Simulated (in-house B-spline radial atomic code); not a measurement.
# Ionising neutral plutonium with different functionals

Computed with an all-electron radial atomic-structure program (B-spline basis): scalar-relativistic (spin-free X2C) Hamiltonian, Fermi nucleus of rms radius 5.8948 fm, spin-polarised at highest spin, spherical fractional occupations for the functionals, the average over the highest-spin determinants for Hartree-Fock. The ionisation energy is the difference of two self-consistent energies, [Rn] 5f6 7s2 → [Rn] 5f6 7s1, without Breit or QED terms; ε is the level of the shell that loses the electron (its least bound occupied spin orbital). There is no spin-orbit coupling in this Hamiltonian.

Hybrids are left out here: with spherical fractional occupations of an open shell their exact exchange keeps a self-interaction that integer-occupation calculations don't have.

| method | rung | ΔSCF (eV) | -ε(7s) (eV) |
| --- | --- | --- | --- |
| Hartree-Fock | Hartree-Fock | 4.73 | 4.91 |
| LDA VWN5 | LDA | 6.04 | 3.74 |
| LDA PW92 | LDA | 6.05 | 3.75 |
| LDA exchange-only | LDA | 4.90 | 2.84 |
| PBE | GGA | 5.76 | 3.55 |
| PBEsol | GGA | 5.75 | 3.59 |
| BLYP | GGA | 5.86 | 3.49 |
| RPBE | GGA | 5.70 | 3.48 |
| PW91 | GGA | 5.80 | 3.59 |
| BP86 | GGA | 5.94 | 3.72 |
| AM05 | GGA | 5.71 | 3.52 |
| OLYP | GGA | 5.59 | 3.25 |
| TPSS | meta-GGA | 5.58 | 3.49 |
| SCAN | meta-GGA | 5.39 | 3.57 |
| r2SCAN | meta-GGA | 5.41 | 3.58 |
| revTPSS | meta-GGA | 5.58 | 3.52 |

(1) How do they compare with the NIST value?

Answers

(1) NIST lists 6.026 eV (measured, ground level to ground level). Errors run from -1.29 to +0.02 eV; LDA VWN5 is closest (+0.01 eV), but part of that can be cancellation, since the calculations leave out spin-orbit coupling, Breit-QED terms, multiplet and fine-structure energies. Hartree-Fock also lacks correlation.

Run times: 16 timed runs behind this took 0.52 to 1 s of wall time each (median 0.58 s), on one thread (processor not recorded).
